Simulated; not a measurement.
Results of a calculation; reference values are marked as such.
Species: Bh IV. Configuration: [Rn] 5f14 6d2 7s2 (not the ground configuration).

Level of theory: scalar-relativistic Kohn-Sham, r2SCAN, spin-polarised, spherical densities, finite nucleus; open shells are filled with parallel spins first (spin-orbit coupling, left out, can overturn this in heavy ions); meta-GGA in the generalised Kohn-Sham scheme; Fermi nuclear charge, rms radius 5.97 fm (estimated from 0.836 A^(1/3) + 0.57 fm) (a radial shooting solver on a logarithmic mesh with Libxc functionals).

Energy parts (eV):
| part | energy |
|---|---|
| total | -1128810.62 |
| kinetic | 1439863.79 |
| electron-nucleus | -2956474.99 |
| Hartree | 404776.33 |
| exchange-correlation | -16975.75 |

Orbitals (lengths in bohr, moments of r in powers of bohr; r(max) is where P^2 peaks):
[
 {"orbital": "1s down", "occ.": "1", "eigenvalue (eV)": "-170070.8", "r(max)": "0.005937", "<1/r>": "166.9", "<r>": "0.01069"},
 {"orbital": "1s up", "occ.": "1", "eigenvalue (eV)": "-170070.8", "r(max)": "0.005937", "<1/r>": "166.9", "<r>": "0.01069"},
 {"orbital": "2s up", "occ.": "1", "eigenvalue (eV)": "-33928.00", "r(max)": "0.03746", "<1/r>": "39.44", "<r>": "0.04482"},
 {"orbital": "2s down", "occ.": "1", "eigenvalue (eV)": "-33927.91", "r(max)": "0.03746", "<1/r>": "39.44", "<r>": "0.04482"},
 {"orbital": "2p up", "occ.": "3", "eigenvalue (eV)": "-26299.09", "r(max)": "0.03389", "<1/r>": "29.47", "<r>": "0.04411"},
 {"orbital": "2p down", "occ.": "3", "eigenvalue (eV)": "-26299.01", "r(max)": "0.03389", "<1/r>": "29.47", "<r>": "0.04411"},
 {"orbital": "3s up", "occ.": "1", "eigenvalue (eV)": "-9012.913", "r(max)": "0.1076", "<1/r>": "14.23", "<r>": "0.1164"},
 {"orbital": "3s down", "occ.": "1", "eigenvalue (eV)": "-9012.906", "r(max)": "0.1076", "<1/r>": "14.23", "<r>": "0.1164"},
 {"orbital": "3p up", "occ.": "3", "eigenvalue (eV)": "-6957.358", "r(max)": "0.1146", "<1/r>": "11.51", "<r>": "0.1246"},
 {"orbital": "3p down", "occ.": "3", "eigenvalue (eV)": "-6957.348", "r(max)": "0.1146", "<1/r>": "11.51", "<r>": "0.1246"},
 {"orbital": "3d up", "occ.": "5", "eigenvalue (eV)": "-5580.658", "r(max)": "0.09472", "<1/r>": "10.43", "<r>": "0.1146"},
 {"orbital": "3d down", "occ.": "5", "eigenvalue (eV)": "-5580.609", "r(max)": "0.09472", "<1/r>": "10.43", "<r>": "0.1146"},
 {"orbital": "4s up", "occ.": "1", "eigenvalue (eV)": "-2534.808", "r(max)": "0.2385", "<1/r>": "6.227", "<r>": "0.2488"},
 {"orbital": "4s down", "occ.": "1", "eigenvalue (eV)": "-2534.752", "r(max)": "0.2385", "<1/r>": "6.227", "<r>": "0.2488"},
 {"orbital": "4p up", "occ.": "3", "eigenvalue (eV)": "-1866.818", "r(max)": "0.2629", "<1/r>": "5.200", "<r>": "0.2754"},
 {"orbital": "4p down", "occ.": "3", "eigenvalue (eV)": "-1866.781", "r(max)": "0.2629", "<1/r>": "5.200", "<r>": "0.2754"},
 {"orbital": "4d up", "occ.": "5", "eigenvalue (eV)": "-1339.825", "r(max)": "0.2655", "<1/r>": "4.666", "<r>": "0.2845"},
 {"orbital": "4d down", "occ.": "5", "eigenvalue (eV)": "-1339.771", "r(max)": "0.2655", "<1/r>": "4.666", "<r>": "0.2845"},
 {"orbital": "4f up", "occ.": "7", "eigenvalue (eV)": "-832.5961", "r(max)": "0.2254", "<1/r>": "4.312", "<r>": "0.2720"},
 {"orbital": "4f down", "occ.": "7", "eigenvalue (eV)": "-832.5389", "r(max)": "0.2254", "<1/r>": "4.312", "<r>": "0.2720"},
 {"orbital": "5s up", "occ.": "1", "eigenvalue (eV)": "-647.9340", "r(max)": "0.4802", "<1/r>": "2.908", "<r>": "0.4983"},
 {"orbital": "5s down", "occ.": "1", "eigenvalue (eV)": "-647.7502", "r(max)": "0.4802", "<1/r>": "2.908", "<r>": "0.4983"},
 {"orbital": "5p up", "occ.": "3", "eigenvalue (eV)": "-430.6258", "r(max)": "0.5435", "<1/r>": "2.425", "<r>": "0.5705"},
 {"orbital": "5p down", "occ.": "3", "eigenvalue (eV)": "-430.4837", "r(max)": "0.5436", "<1/r>": "2.424", "<r>": "0.5706"},
 {"orbital": "5d up", "occ.": "5", "eigenvalue (eV)": "-243.1513", "r(max)": "0.6001", "<1/r>": "2.060", "<r>": "0.6494"},
 {"orbital": "5d down", "occ.": "5", "eigenvalue (eV)": "-243.0410", "r(max)": "0.6002", "<1/r>": "2.060", "<r>": "0.6493"},
 {"orbital": "6s up", "occ.": "1", "eigenvalue (eV)": "-132.9101", "r(max)": "0.9778", "<1/r>": "1.281", "<r>": "1.054"},
 {"orbital": "6s down", "occ.": "1", "eigenvalue (eV)": "-132.2580", "r(max)": "0.9758", "<1/r>": "1.289", "<r>": "1.048"},
 {"orbital": "6p up", "occ.": "3", "eigenvalue (eV)": "-78.1729", "r(max)": "1.186", "<1/r>": "0.9902", "<r>": "1.314"},
 {"orbital": "6p down", "occ.": "3", "eigenvalue (eV)": "-76.6537", "r(max)": "1.179", "<1/r>": "1.001", "<r>": "1.303"},
 {"orbital": "5f up", "occ.": "7", "eigenvalue (eV)": "-70.5793", "r(max)": "0.6847", "<1/r>": "1.579", "<r>": "0.8270"},
 {"orbital": "5f down", "occ.": "7", "eigenvalue (eV)": "-70.2733", "r(max)": "0.6844", "<1/r>": "1.585", "<r>": "0.8228"},
 {"orbital": "6d up", "occ.": "2", "eigenvalue (eV)": "-34.7038", "r(max)": "1.566", "<1/r>": "0.6909", "<r>": "1.835"},
 {"orbital": "7s up", "occ.": "1", "eigenvalue (eV)": "-33.8537", "r(max)": "2.210", "<1/r>": "0.5339", "<r>": "2.397"},
 {"orbital": "6d down", "occ.": "0", "eigenvalue (eV)": "-32.6786", "r(max)": "1.558", "<1/r>": "0.6887", "<r>": "1.851"},
 {"orbital": "7s down", "occ.": "1", "eigenvalue (eV)": "-32.5015", "r(max)": "2.249", "<1/r>": "0.5157", "<r>": "2.457"}
]

The highest occupied level is 7s down at -32.501 eV. The configuration is held as typed, so some empty levels lie below it. Spin moment in Bohr magnetons: 2. Summed over all electrons, <r^2> = 56.52 bohr^2, which gives a Langevin (diamagnetic) susceptibility term of -44.8 x 10^-6 cm^3/mol.

Timing: the run behind this needed 0.34 s of wall time on one thread (processor not recorded).
